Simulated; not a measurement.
The numbers below are computed, except where a source is named.
Species: C4+. Configuration: [He] (the NIST ground configuration).

Code: a radial shooting solver on a logarithmic mesh with Libxc functionals. Model: Dirac Kohn-Sham, PBEsol, spin-unpolarised, spherical densities, finite nucleus; Fermi nuclear charge, rms radius 2.4702 fm.

Energy parts (eV):
| part | energy |
|---|---|
| total | -876.772 |
| kinetic | 876.005 |
| electron-nucleus | -1852.472 |
| Hartree | 191.025 |
| exchange-correlation | -91.329 |

Orbitals (lengths in bohr, moments of r in powers of bohr; <r^-3> diverges for s and p1/2):
orbital  occ.  eigenvalue (eV)  <r^-3>  <1/r>
1s1/2       2        -356.1805       -  5.673

The highest occupied level is 1s1/2 at -356.18 eV. Summed over all electrons, <r^2> = 0.1946 bohr^2, which gives a Langevin (diamagnetic) susceptibility term of -0.154 x 10^-6 cm^3/mol. For comparison, the ionisation energy in NIST's Atomic Spectra Database is 392.09 eV (theoretical). In exact Kohn-Sham theory the highest level is minus the ionisation energy, but local and semilocal functionals leave it too shallow, through self-interaction and a potential that decays too fast; potentials with the right tail come closer. The electron density at the nucleus is 124.7 e/bohr^3. The density falls to 0.001 e/bohr^3 at r = 1.06 bohr.

Cost: the run behind this took 0.04 s of wall time on one thread (processor not recorded).
